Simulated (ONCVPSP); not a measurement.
**Nb (Z = 41) ONCV: all-electron and pseudo phase curves**

- Element: niobium (Nb)
- Generator: ONCVPSP 4.0.1
- Type: optimised norm-conserving Vanderbilt (ONCV)
- Functional: PBE
- Relativity: fully relativistic
- Frozen core: [Ar] 3d10
- Valence charge: 13
- Reference configuration: 4s2 4p6 4d4 5s1
- Partial waves: 4s+5s: rc 1.70 bohr, ncon 4, nbas 7, qcut 6.1 1/bohr, 2 projectors; 4p: rc 2.05 bohr, ncon 4, nbas 7, qcut 6.6 1/bohr, 2 projectors, debl 0.4 Ha; 4d: rc 2.75 bohr, ncon 3, nbas 8, qcut 4.8 1/bohr, 2 projectors, debl 3.8 Ha
- Local potential: polynomial inside 1.15 bohr (lpopt 4, dvloc0 0 Ha)
- Core correction: Teter function, fcfact 2.75, rcfact 1.55

Open shells are filled in proportion to 2j + 1.

In the p channel the program set the typed energies aside and used -1.244, 0.250 Ha (j = l + 1/2; the other j can differ).

The phase is arctan(r·R′/R) of the radial function R(r), unwrapped; energies in Ha, scanned from -4 to 5 Ha. A pole is an energy at which the radial function vanishes at the test radius. The pseudo phase is shifted by a multiple of π to meet the all-electron one at the reference energy, and phase errors are pseudo minus all-electron; the curves can meet again beyond the range given. Levels narrower than the energy grid can be missing from the lists of poles.

| channel | radius (bohr) | reference energy (Ha) | poles, all-electron | poles, pseudo | unbroken range about the reference energy with phases within 0.05 rad | phase error 1 Ha above the reference energy (rad) |
| --- | --- | --- | --- | --- | --- | --- |
| s | 1.73 | -0.15 | -1.53 | -1.53 | the whole range | -0.000 |
| p3/2 | 2.08 | -1.24 | -0.93, 4.54 | -0.93, 4.43 | the whole range | -0.000 |
| p1/2 | 2.08 | -1.32 | -1.03, 4.39 | -1.03, 4.30 | the whole range | -0.000 |
| d5/2 | 2.79 | -0.11 | 0.13, 2.72 | 0.14, 2.80 | below 0.6 | +0.245 |
| d3/2 | 2.79 | -0.12 | 0.12, 2.71 | 0.13, 2.79 | below 0.6 | +0.259 |

Phases in the d5/2 channel:

```
E (Ha)  all-electron  pseudo
 -3.98         1.425   1.424
 -3.50         1.413   1.413
 -3.02         1.399   1.398
 -2.54         1.380   1.379
 -2.06         1.354   1.353
 -1.58         1.313   1.312
 -1.10         1.237   1.237
 -0.62         1.011   1.015
 -0.14        -1.025  -1.025
  0.34        -1.739  -1.722
  0.82        -2.305  -2.140
  1.30        -4.096  -3.790
  1.78        -4.512  -4.450
  2.26        -4.639  -4.614
  2.74        -4.715  -4.703
  3.22        -4.783  -4.779
  3.70        -4.883  -4.882
  4.18        -5.190  -5.148
  4.66        -7.142  -6.700
```

Cost: the ONCVPSP run behind this needed 5.3 s on one thread (processor not recorded).
